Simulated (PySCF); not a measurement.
Q: Write Cartesian coordinates for `Br[SiH2]C#C[SiH3]` as optimised with PBE0-D3(BJ)/def2-SVP.

A: 
```
atom  x, y, z in Å
Si1    2.446    0.338    0.200
C2     0.631    0.091    0.031
C3    -0.573   -0.088   -0.102
Si4   -2.362   -0.371   -0.339
Br5   -3.450   -0.008    1.565
H6     2.722    1.764    0.535
H7     2.962   -0.551    1.280
H8     3.099   -0.011   -1.094
H9    -2.595   -1.783   -0.740
H10   -2.888    0.572   -1.361
```

Any rigid rotation of these coordinates is as good. Atoms count from 1 in this order. The 5 heavy atoms lie in one plane (0.005 Å rms). Si1 (SiH3 silicon) is tetrahedral (angles from 108.7° to 110.1°). Si4 (SiH2 silicon) is tetrahedral (angles from 108.0° to 111.2°).

Bonds between heavy atoms (Å): Si1–C2 1.839, C2≡C3 1.225, C3–Si4 1.827, Si4–Br5 2.222.

Computed, not measured: PBE0-D3(BJ)/def2-SVP geometry optimisation, gas phase (PySCF 2.14.0).

Point group: near Cs, missed by 0.12 Å at most; the miss may be what the optimiser left on a soft mode. Whether it is a minimum is left open (no frequencies).

The PBE0-D3(BJ)/def2-SVP geometry optimisation behind this (10 atoms in its input) took 55 s (wall time) on one thread of Arm Neoverse V2, with a peak memory of 0.5 GiB. The host was shared, so the time is rough.
